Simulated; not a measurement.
Reaction (formal exchange of groups at a Zn–C bond): `CC[C](=O)[ZnH]` + `NC(O)=S` → `N[C](=S)[ZnH]` + `CCC(=O)O`

Isolated molecules relaxed with PBE0-D4/def2-TZVP; ΔE leaves out vibrations. CCSD(T)/CBS adds triple-zeta CCSD(T) − MP2 to the extrapolated MP2 energy (def2 sets, frozen cores). Functionals use def2-TZVPP. Scalar relativity is left out up to krypton. Each species was taken in one conformer, which may not be the lowest. Close contacts that the SMILES don't draw, and that count in the energies: Zn···S 2.57 Å in `N[C](=S)[ZnH]`.

```
        level  ΔE (kcal/mol)
      PBE0-D4          -18.6
      ωB97M-V          -18.5
       B2PLYP          -18.3
HF/def2-TZVPP          -18.9
```

(1) What does CCSD(T)/CBS give? (An estimate is asked.)

Largest T1 diagnostic among the species: 0.019.

Results:

(1) The calculation gave: -19.2 kcal/mol. The listed levels differ from it by 0.6, 0.7, 0.9, 0.3 kcal/mol.

From PBE to PBE0 (25 % exact exchange), in def2-TZVPP and without D4, ΔE moves by −1.2 kcal/mol.

CCSD(T)/CBS has its own doubt, a few kJ/mol, so smaller differences from it don't rank the levels.

Wall-clock times of runs on species here: CCSD(T)/def2-TZVPP single point (2 runs), 47 s to 2.1 min each. They ran on 2 to 4 threads of Arm Neoverse V1. Shared hosts; development build.
